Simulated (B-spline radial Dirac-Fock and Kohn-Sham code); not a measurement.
## Magnetic form factor of the 5d shell of Bh³⁸⁺

System: Bh³⁸⁺, configuration [Xe] 4f14 5d1 (predicted ground configuration).

These are calculated numbers from a radial atomic solver; the model is configuration-average Dirac-Fock orbitals. ⟨j_K⟩ is the integral of the 5d radial density with the spherical Bessel function j_K(4πsr), s = sin θ/λ.

| s (Å⁻¹) | ⟨j0⟩ | ⟨j2⟩ | ⟨j4⟩ |
| --- | --- | --- | --- |
| 0 | 1.0000 | 0.0000 | 0.0000 |
| 0.05 | 0.9936 | 0.0026 | 0.0000 |
| 0.1 | 0.9745 | 0.0101 | 0.0000 |
| 0.15 | 0.9434 | 0.0224 | 0.0002 |
| 0.2 | 0.9012 | 0.0388 | 0.0005 |
| 0.25 | 0.8493 | 0.0585 | 0.0013 |
| 0.3 | 0.7892 | 0.0808 | 0.0025 |
| 0.35 | 0.7226 | 0.1047 | 0.0045 |
| 0.4 | 0.6514 | 0.1291 | 0.0074 |
| 0.45 | 0.5777 | 0.1531 | 0.0112 |
| 0.5 | 0.5031 | 0.1757 | 0.0161 |
| 0.6 | 0.3588 | 0.2134 | 0.0293 |
| 0.7 | 0.2304 | 0.2371 | 0.0465 |
| 0.8 | 0.1263 | 0.2443 | 0.0665 |
| 0.9 | 0.0501 | 0.2352 | 0.0872 |
| 1 | 0.0019 | 0.2124 | 0.1065 |
| 1.1 | -0.0218 | 0.1797 | 0.1221 |
| 1.2 | -0.0261 | 0.1420 | 0.1324 |
| 1.4 | -0.0008 | 0.0681 | 0.1342 |
| 1.6 | 0.0355 | 0.0157 | 0.1135 |

Radial moments of the shell: ⟨r²⟩ = 0.3495, ⟨r⁴⟩ = 0.1683, ⟨r⁶⟩ = 0.1014 in powers of bohr.
